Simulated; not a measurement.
MnCl naphthalocyanine (C48H24ClMnN8), relaxed as a quintet with UKS PBE-D4/def2-SVP, starting from the force-field geometry. Force threshold 0.03 eV/Å.

Single mean-field runs in def2-SVP are fitted with def2-universal-jkfit.

Start:

Cartesian coordinates in Å:
```
C -1.061 7.942 -4.338
C -2.377 7.491 -4.658
C -2.763 6.221 -4.218
C -1.894 5.423 -3.471
C -2.302 4.147 -3.019
C -1.429 3.358 -2.280
C -0.148 3.820 -1.944
C 0.263 5.093 -2.391
C -0.625 5.897 -3.135
C -0.202 7.124 -3.592
C 0.510 2.849 -1.194
N 1.811 2.914 -0.684
C 2.463 1.929 0.051
N 1.904 0.686 0.450
C 2.891 -0.027 1.184
N 2.745 -1.284 1.752
C 1.586 -2.103 1.654
N 0.390 -1.781 0.994
C -0.488 -2.854 1.155
N -1.772 -2.945 0.618
C -2.427 -1.959 -0.129
N -1.885 -0.709 -0.514
C -2.880 -0.039 -1.231
N -2.715 1.272 -1.810
C -1.588 2.080 -1.724
N -0.395 1.746 -1.036
C -3.995 -0.833 -1.337
C -5.248 -0.642 -1.958
C -6.221 -1.654 -1.890
C -7.456 -1.450 -2.511
C -8.422 -2.457 -2.421
C -8.178 -3.652 -1.742
C -6.929 -3.848 -1.127
C -5.956 -2.855 -1.190
C -4.711 -3.016 -0.574
C -3.710 -2.018 -0.646
C 0.191 -3.854 1.909
C -0.238 -5.128 2.308
C 0.647 -5.919 3.077
C 0.237 -7.169 3.520
C 1.088 -7.982 4.270
C 2.382 -7.505 4.581
C 2.787 -6.258 4.142
C 1.908 -5.449 3.403
C 2.339 -4.185 2.973
C 1.449 -3.371 2.196
C 4.036 0.796 1.268
C 5.270 0.614 1.892
C 6.233 1.612 1.803
C 7.500 1.433 2.449
C 8.454 2.421 2.352
C 8.196 3.613 1.673
C 6.956 3.816 1.062
C 5.985 2.791 1.129
C 4.738 2.981 0.528
C 3.756 1.997 0.591
H -0.739 8.925 -4.683
H -3.014 8.096 -5.244
H -3.737 5.866 -4.485
H -3.288 3.773 -3.247
H 1.270 5.428 -2.142
H 0.789 7.530 -3.332
H -5.427 0.282 -2.472
H -7.701 -0.541 -3.033
H -9.399 -2.315 -2.898
H -8.905 -4.417 -1.694
H -6.723 -4.774 -0.579
H -4.496 -3.942 -0.054
H -1.212 -5.470 2.064
H -0.787 -7.561 3.290
H 0.778 -8.957 4.609
H 3.052 -8.121 5.174
H 3.764 -5.885 4.408
H 3.297 -3.792 3.191
H 5.457 -0.326 2.430
H 7.719 0.499 2.959
H 9.437 2.276 2.843
H 8.973 4.421 1.627
H 6.769 4.728 0.508
H 4.527 3.902 -0.030
Mn -0.162 0.167 0.341
Cl -0.945 1.086 2.229
```

```json
{"step": "1", "energy (eV)": "-105799.4487", "largest force component (eV/Å)": "5.930", "SCF passes": "69"}
{"step": "2", "energy (eV)": "-105802.6921", "largest force component (eV/Å)": "2.151", "SCF passes": "37"}
{"step": "3", "energy (eV)": "-105803.1490", "largest force component (eV/Å)": "0.459", "SCF passes": "31"}
{"step": "4", "energy (eV)": "-105803.2110", "largest force component (eV/Å)": "0.153", "SCF passes": "27"}
{"step": "5", "energy (eV)": "-105803.2188", "largest force component (eV/Å)": "0.094", "SCF passes": "25"}
{"step": "6", "energy (eV)": "-105803.2198", "largest force component (eV/Å)": "0.007", "SCF passes": "21"}
```

Force components are those of the run's own axes.

End:

Cartesian coordinates in Å:
```
C -1.041 7.899 -4.322
C -2.343 7.424 -4.643
C -2.757 6.174 -4.210
C -1.897 5.339 -3.435
C -2.317 4.057 -2.982
C -1.435 3.300 -2.227
C -0.129 3.777 -1.905
C 0.315 5.018 -2.333
C -0.566 5.826 -3.107
C -0.176 7.117 -3.573
C 0.507 2.733 -1.112
N 1.739 2.834 -0.639
C 2.327 1.882 0.069
N 1.799 0.659 0.446
C 2.752 -0.031 1.177
N 2.644 -1.236 1.716
C 1.556 -1.983 1.615
N 0.371 -1.671 0.970
C -0.504 -2.735 1.106
N -1.736 -2.836 0.633
C -2.323 -1.885 -0.077
N -1.801 -0.656 -0.442
C -2.749 0.028 -1.183
N -2.642 1.234 -1.720
C -1.553 1.980 -1.620
N -0.373 1.674 -0.965
C -3.944 -0.796 -1.310
C -5.157 -0.580 -1.945
C -6.148 -1.601 -1.882
C -7.421 -1.442 -2.507
C -8.382 -2.439 -2.439
C -8.113 -3.648 -1.740
C -6.887 -3.841 -1.122
C -5.873 -2.838 -1.168
C -4.613 -3.026 -0.532
C -3.674 -2.009 -0.609
C 0.143 -3.793 1.872
C -0.291 -5.045 2.276
C 0.596 -5.861 3.034
C 0.211 -7.158 3.488
C 1.080 -7.945 4.227
C 2.381 -7.469 4.550
C 2.792 -6.215 4.127
C 1.927 -5.374 3.364
C 2.340 -4.084 2.928
C 1.449 -3.316 2.196
C 3.960 0.779 1.275
C 5.183 0.552 1.886
C 6.181 1.564 1.807
C 7.459 1.400 2.419
C 8.424 2.391 2.340
C 8.155 3.600 1.640
C 6.926 3.797 1.031
C 5.906 2.801 1.091
C 4.639 2.997 0.471
C 3.690 1.992 0.573
H -0.723 8.893 -4.671
H -3.022 8.053 -5.238
H -3.765 5.804 -4.456
H -3.321 3.677 -3.223
H 1.324 5.374 -2.076
H 0.831 7.483 -3.323
H -5.353 0.360 -2.481
H -7.628 -0.505 -3.046
H -9.359 -2.297 -2.926
H -8.883 -4.433 -1.692
H -6.677 -4.776 -0.580
H -4.391 -3.956 0.013
H -1.301 -5.400 2.020
H -0.797 -7.524 3.238
H 0.764 -8.942 4.569
H 3.063 -8.103 5.138
H 3.798 -5.844 4.376
H 3.344 -3.703 3.171
H 5.377 -0.387 2.425
H 7.664 0.464 2.961
H 9.404 2.246 2.820
H 8.929 4.381 1.584
H 6.715 4.732 0.489
H 4.417 3.927 -0.073
Mn -0.103 0.118 0.243
Cl -0.915 1.044 2.159
```

By distances, no bond broke or formed. The bond that changes most is N14–Mn81, from 2.13 to 1.99 Å (atoms count from 1).

No frequencies were taken in this run, so the end may be a saddle point.

Run time 32 s (11 threads of AMD EPYC 7R13 on a shared host and a whole NVIDIA H100 80GB HBM3), peak host memory 1.5 GiB.
